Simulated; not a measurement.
A set of 12 reactions (substitution), with CCSD(T)/CBS values in kJ/mol:

```tsv
reaction	ΔE
`Cc1cccc(O)c1C` + `[CH3][Ge]([NH2])([OH])[Cl]` → `C[O][Ge]([CH3])([NH2])[Cl]` + `Cc1cccc(O)c1`	64.2
`C#CC[SiH2]C` + `N=C(O)Cl` → `C/N=C(/O)Cl` + `C#CC[SiH3]`	69.0
`O=C[Se]C(=O)S` + CH₃SH → `CSC=O` + `O=C(S)[SeH]`	-33.4
`C[Se]P` + `S[SiH2][SeH]` → `CS[SiH2][SeH]` + `P[SeH]`	7.9
`CNCN` + `BS` → `BSCN` + CH₃NH₂	-1.0
`C=CC(=C)[SiH3]` + `CCN` → `C=CNCC` + `C=C[SiH3]`	25.4
`CO[SiH](N)Cl` + HBr → `CBr` + `N[SiH](O)Cl`	-42.2
`N=[C](O)[Al]([NH2])[NH2]` + `[NH2][AlH2]` → `N=C(O)[NH][AlH2]` + `[NH2][AlH][NH2]`	1.8
`C[O][Ge][O]C` + `N=CCO` → `COCC=N` + `C[O][Ge][OH]`	3.3
`N=CB(F)S` + `BO` → `BOC=N` + `FBS`	39.3
`B[SiH2]OC` + `BC(O)[SiH3]` → `BC([SiH3])OC` + `B[SiH2]O`	-9.6
`OC[CH2][GeH3]` + `O[SiH3]` → `OCCO[SiH3]` + GeH₄	61.5
```

Isolated molecules relaxed with PBE0-D4/def2-TZVP; ΔE leaves out vibrations. CBS: MP2 limit from def2 TZ/QZ plus the TZ coupled-cluster correction, frozen cores. This one scheme is used for every species. Functionals use def2-TZVPP. B3LYP here is the variant with VWN-RPA as its local correlation; programs differ in this. For Br, Ge, Se outer-core shells are correlated without core-valence functions, which leaves a few kJ/mol of doubt a bond. Scalar relativity is left out up to krypton. One conformer a species, not always the lowest.

Q: Give the mean, mean absolute and largest difference (level minus CCSD(T)/CBS, kJ/mol) for: PBE-D4, r2SCAN-D4, ωB97X-V, ωB97M-V, B2PLYP, r2SCAN, PBE0, B3LYP, HF/def2-QZVPP, MP2/def2-QZVPP, SCS-MP2/def2-QZVPP, HF/CBS(def2), MP2/CBS(def2), CCSD/CBS(def2). (Best estimate.)

A: The calculation gave: 
| level | mean | mean absolute | largest |
| --- | --- | --- | --- |
| PBE-D4 | -2.2 | 3.7 | -9.2 |
| r2SCAN-D4 | -2.6 | 4.1 | -9.5 |
| ωB97X-V | -3.6 | 5.6 | -12.6 |
| ωB97M-V | -2.0 | 3.6 | -9.0 |
| B2PLYP | -2.2 | 3.6 | -7.8 |
| r2SCAN | -2.8 | 4.0 | -9.0 |
| PBE0 | -3.0 | 4.2 | -11.1 |
| B3LYP | -3.7 | 5.7 | -12.9 |
| HF/def2-QZVPP | -6.8 | 11.2 | -22.5 |
| MP2/def2-QZVPP | 0.8 | 2.5 | 7.5 |
| SCS-MP2/def2-QZVPP | -0.5 | 1.4 | -2.7 |
| HF/CBS(def2) | -6.8 | 11.2 | -22.6 |
| MP2/CBS(def2) | 0.9 | 3.0 | 9.0 |
| CCSD/CBS(def2) | -0.4 | 1.3 | -2.4 |

The largest T1 diagnostic in the set is 0.017, for `O=C[Se]C(=O)S` (customary mark 0.02).

CCSD(T)/CBS is a level of theory with its own doubt, and the functionals carry their triple-zeta basis error, so these figures describe this set and don't rank the functionals.

Wall-clock times of runs on species here (2 to 19 atoms): PBE-D4/def2-TZVPP single point (48 runs), 0.4 to 16 s each on 2 to 4 threads, plus one NVIDIA H100 GPU for 4 of the runs; B97M-V/def2-TZVPP single point (36 runs), 0.9 to 14 s each on 2 to 4 threads, plus one NVIDIA H100 GPU for one of the runs; PBE0-D4/def2-TZVP relaxation (48 runs), 2.5 s to 1.7 min each on 2 to 4 threads, plus one NVIDIA H100 GPU for 5 of the runs; PBE0-D4/def2-TZVP vibrational analysis (36 runs), 3.5 s to 3.6 min each on 2 to 4 threads, plus one NVIDIA H100 GPU for one of the runs. They ran on various AMD EPYC, Arm Neoverse and Intel Xeon processors (where recorded). Some hosts and some GPUs were shared with other jobs. The program was a development build.
